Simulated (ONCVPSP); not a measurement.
# Varying the ONCV potential for polonium

Base potential:

```json
{"Element": "polonium (Po)", "Generator": "ONCVPSP 4.0.1", "Type": "optimised norm-conserving Vanderbilt (ONCV)", "Functional": "PW91", "Relativity": "scalar-relativistic", "Frozen core": "[Kr] 4d10 4f14", "Valence charge": "24", "Reference configuration": "5s2 5p6 5d10 6s1.5 6p4.5", "Partial waves": "5s+6s: rc 1.55 bohr, ncon 4, nbas 8, qcut 7.5 1/bohr, 2 projectors; 5p+6p: rc 1.35 bohr, ncon 5, nbas 8, qcut 9.9 1/bohr, 2 projectors; 5d: rc 1.90 bohr, ncon 3, nbas 8, qcut 9.6 1/bohr, 2 projectors, debl 1 Ha", "Local potential": "polynomial inside 0.85 bohr (lpopt 5, dvloc0 0 Ha)", "Core correction": "polynomial model core, fcfact 0.6"}
```

In the d channel the program set the typed energies aside and used -1.252, 0.250 Ha.

All-electron outer shells of the reference configuration (PW91, scalar-relativistic, ld1.x):

| shell | level (eV) | outermost node (bohr) | outermost maximum (bohr) |
| --- | --- | --- | --- |
| 4d | -459.89 | 0.18 | 0.38 |
| 4f | -174.10 | – | 0.34 |
| 5s | -172.86 | 0.43 | 0.76 |
| 5p | -107.09 | 0.47 | 0.83 |
| 5d | -34.06 | 0.50 | 0.99 |
| 6s | -17.48 | 0.96 | 1.79 |
| 6p | -6.00 | 1.11 | 2.30 |

Cutoffs, loose and tight: the cutoffs (Ha) at which the residual kinetic energy of the hardest occupied pseudo-wave falls to 1 and 0.1 mHa per electron. They do not see the model core or the augmentation charge, which bear on the density cutoff. Test errors are all-electron minus pseudo excitation energies from the reference, over the configurations 5s2 5p6 5d10 6s2 6p4; 5s2 5p6 5d10 6s2 6p3; 5s2 5p6 5d10 6s2 6p2; 5s2 5p6 5d10 6s2 6p0. A dash means not determined; rows that change the core or the reference have their own tests.

A true bound ghost makes a file unfit for plane-wave use even where its test errors are small: the radial tests pick states by their node count and pass the ghost by.

```tsv
change	outcome	cutoff, loose	cutoff, tight	bound ghosts	GHOST(+) flags above zero	largest test error (meV)
base	generated, projector energies reset by the program	43 Ha	63 Ha	s	p	-42
all radii but the core radius scaled by about 0.81 (s 1.26, p 1.10, d 1.54 bohr); local potential polynomial inside 0.68 bohr (lpopt 5, dvloc0 0 Ha)	generated, projector energies reset by the program	84 Ha	153 Ha	s	p	-39
all radii but the core radius scaled by about 0.86 (s 1.34, p 1.16, d 1.64 bohr); local potential polynomial inside 0.74 bohr (lpopt 5, dvloc0 0 Ha)	generated, projector energies reset by the program	68 Ha	137 Ha	s	p	-38
all radii but the core radius scaled by about 0.97 (s 1.50, p 1.30, d 1.84 bohr); local potential polynomial inside 0.82 bohr (lpopt 5, dvloc0 0 Ha)	generated, projector energies reset by the program	45 Ha	96 Ha	s	p	-40
all radii but the core radius scaled by about 1.06 (s 1.64, p 1.44, d 2.02 bohr); local potential polynomial inside 0.90 bohr (lpopt 5, dvloc0 0 Ha)	generated, projector energies reset by the program	39 Ha	46 Ha	d, s	none	-37
all radii but the core radius scaled by about 1.13 (s 1.74, p 1.52, d 2.14 bohr); local potential polynomial inside 0.96 bohr (lpopt 5, dvloc0 0 Ha)	generated, projector energies reset by the program	36 Ha	43 Ha	none	s	-43
all radii but the core radius scaled by about 1.23 (s 1.92, p 1.66, d 2.34 bohr); local potential polynomial inside 1.04 bohr (lpopt 5, dvloc0 0 Ha)	generated, projector energies reset by the program	30 Ha	38 Ha	none	none	-47
all radii but the core radius scaled by about 1.32 (s 2.04, p 1.78, d 2.50 bohr); local potential polynomial inside 1.12 bohr (lpopt 5, dvloc0 0 Ha)	generated, projector energies reset by the program	22 Ha	33 Ha	none	none	-53
```

Reading the sweep of the scale of all radii but the core radius (base = 1) (base included, trends over the rows without a ghost): Bound ghosts are found at 0.81, 0.86, 0.97, 1, 1.06.

Cost: 8 timed runs behind this took 4.3 to 4.7 s of wall time each (median 4.5 s), on one thread (processor not recorded).
